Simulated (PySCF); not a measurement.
C₄H₇NSi.
Bonds: N1–Si2, Si2–C3, C3–C4 (double), C4–C5, C5–C6 (double), Si2–C6. Hydrogens: H7, H8 on N1; H9 on Si2; H10 on C3; H11 on C4; H12 on C5; H13 on C6.

Computed geometry: GFN2-xTB, gas phase.

**Question.** List the bond lengths, angles and torsions at this level.

**Answer.** 
| bond | length (bohr) |
| --- | --- |
| N1–Si2 | 3.263 |
| Si2–C3 | 3.566 |
| C3=C4, C5=C6 | 2.526 |
| C4–C5 | 2.757 |
| Si2–C6 | 3.585 |
| N1–H7, N1–H8 | 1.904 |
| Si2–H9 | 2.764 |
| C3–H10, C6–H13 | 2.036 |
| C4–H11, C5–H12 | 2.045 |

Bonds in one row agree within 0.02 bohr and their mean is given. A selection of angles:
| angle | degrees |
| --- | --- |
| Si2–N1–H7 | 118.1 |
| H7–N1–H8 | 109.7 |
| N1–Si2–C3 | 111.1 |
| N1–Si2–C6 | 121.0 |
| N1–Si2–H9 | 106.6 |
| C3–Si2–C6 | 88.6 |
| C3–Si2–H9 | 116.1 |
| C6–Si2–H9 | 113.1 |
| Si2–C3–C4 | 109.5 |
| Si2–C3–H10 | 128.1 |
| C4–C3–H10 | 122.4 |
| C3–C4–C5 | 116.4 |
| C3–C4–H11 | 124.4 |
| C5–C4–H11 | 119.2 |
| Si2–C6–H13 | 128.9 |

Dihedral angles: N1–Si2–C3–C4 125° (anticlinal); Si2–C3–C4–C5 -2° (synperiplanar); C3–C4–C5–C6 1° (synperiplanar); C4–C5–C6–Si2 1° (synperiplanar); N1–Si2–C6–C5 -116° (anticlinal). The mirror-image conformer, all signs reversed, is as good.

The C–C distances run from 1.336 Å (C3=C4, drawn double) to 1.459 Å (C4–C5, drawn single), a spread of 0.123 Å. Si2 (SiH silicon) has angles from 88.6° to 121.0°. The 5-membered ring Si2–C3–C4–C5–C6 has internal angles of 88.6° to 116.4° (sum 540°, against 540° for a flat polygon); it is almost planar, 0.01 Å rms from its mean plane, widest ring torsion 2°. N1 (silicon-bound nitrogen) is pyramidal (angles 118.4°, 118.1° and 109.7°, sum 346.1°, 0.26 Å off the plane of its three neighbours).

Point group: C1 (no symmetry element, even within 0.4 Å). Not checked by GFN2-xTB frequencies. One conformer, not necessarily the lowest (H–N1–Si2–C3 179° and -44°).

Time and hardware: the TDDFT CAM-B3LYP/def2-SVPD run behind this (13 atoms in its input) took 22 s (wall time) on one thread of Arm Neoverse V1, with a peak memory of 0.77 GiB. The host was shared with other jobs, which can slow a run.
